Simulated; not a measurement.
Reactions of CH7FOSi2, SMILES `O[SiH2]C[SiH2]F`.

Gas-phase electronic energies from the program, PBE0-D4/def2-TZVP geometries. CCSD(T)/CBS is the MP2 limit (def2-TZVPP, def2-QZVPP) plus CCSD(T) − MP2 in def2-TZVPP, frozen cores. This one scheme is used for every species. Open shells (•) are unrestricted, without spin–orbit coupling. def2 core potentials past Kr. For Ge, W outer-core shells are correlated without core-valence functions, which leaves a few kJ/mol of doubt a bond. Scalar relativity is left out up to krypton. One conformer a species, not always the lowest.

Q: Order these by ΔE at CCSD(T)/CBS, lowest first. (Best estimate.)
A. `O[SiH2]C[SiH2]F` → `[CH2]` (triplet) + `O[SiH2][SiH2]F`
B. `O[SiH2]C[SiH2]F` → `[CH2][SiH2]O`• + `F[SiH2]`•
C. `O[SiH2]C[SiH2]F` + `[NH2][GeH2][OH]` → `O[SiH2][NH][GeH2][OH]` + `C[SiH2]F`
D. `O[SiH2]C[SiH2]F` + `BC` → `CBC[SiH2]F` + silanol
E. `O[SiH2]C[SiH2]F` + HCl → `O[SiH2]C[SiH2]Cl` + H–F
F. `O[SiH2]C[SiH2]F` → `C[SiH2]F` + `O[SiH]`
G. `O[SiH2]C[SiH2]F` + `[O]=[W]([OH])([F])=[S]` → `O[SiH2]C[SiH2]O` + `[O]=[W]([F])([F])=[S]`
H. `O[SiH2]C[SiH2]F` + CH₄ → `C[SiH2]C[SiH2]F` + H₂O

A: C (-0.84 eV), D (-0.14 eV), G (+0.22 eV), E (+0.34 eV), H (+0.97 eV), F (+1.99 eV), B (+4.21 eV), A (+5.30 eV).

Largest T1 diagnostic: 0.023, for `[O]=[W]([OH])([F])=[S]`.

Wall-clock times of runs on species here: PBE0-D4/def2-TZVP vibrational analysis (16 runs), 0.8 s to 3.2 min each. They ran on 2 to 4 threads of various AMD EPYC, Arm Neoverse and Intel Xeon processors (where recorded). Some shared hosts; development build.
